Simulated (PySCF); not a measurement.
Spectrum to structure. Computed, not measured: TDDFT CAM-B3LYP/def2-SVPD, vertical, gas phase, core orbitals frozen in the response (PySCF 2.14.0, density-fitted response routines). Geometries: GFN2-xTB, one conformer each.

| state | E (eV) | λ (nm) | f |
| --- | --- | --- | --- |
| S1 | 5.18 | 239.3 | 0.099 |
| S2 | 5.41 | 229.2 | 0.0080 |
| S3 | 5.54 | 223.9 | 0.0006 |
| S4 | 5.93 | 209.1 | 0.051 |
| S5 | 5.95 | 208.4 | 0.0022 |
| S6 | 6.11 | 203.0 | 0.0080 |
| S7 | 6.37 | 194.6 | 0.0035 |
| S8 | 6.52 | 190.1 | 0.343 |

Triplets computed (Tamm–Dancoff): 3.68, 4.34, 5.15 eV.

Question: Which candidate is it?
A. `C#CC1SCCCS1`
B. `[SiH3]Sc1ccsc1`
C. `C#C[C@H]1C=CC1`

Answer: B. Its S1 lies at 5.18 eV; the nearest of the others has S1 at 4.90 eV. S1 is HOMO→LUMO (95%). Löwdin shares by element: HOMO sulfur 53%, carbon 29% or more (atoms not listed hold the other 17%); LUMO carbon 53% or more, sulfur 21% or more (atoms not listed hold the other 26%). At the same level the other candidates give, for their lowest levels:
- `C#CC1SCCCS1`: 4.90 eV (f 0.005); 5.27 eV (f 0.010); 5.63 eV (f 0.001); 5.91 eV (f 0.013); 6.14 eV (f 0.010); T1 4.40 eV; HOMO -7.55, LUMO 0.82 eV
- `C#C[C@H]1C=CC1`: 6.52 eV (f 0.000); 6.68 eV (f 0.024); 6.76 eV (f 0.004); 7.18 eV (f 0.066); 7.23 eV (f 0.008); T1 4.38 eV; HOMO -8.73, LUMO 1.27 eV

Shape of the structure used: `[SiH3:1][S:2][c:3]1[cH:4][cH:5][s:6][cH:7]1`: Si1–S2–C3–C4 -177°.

Cost: 3 timed runs behind this (TDDFT CAM-B3LYP/def2-SVPD; inputs of 12 to 16 atoms) needed 24 s to 1.7 min of wall time each, on one thread of Arm Neoverse V1 (where recorded). Some hosts were shared, so the times are rough.
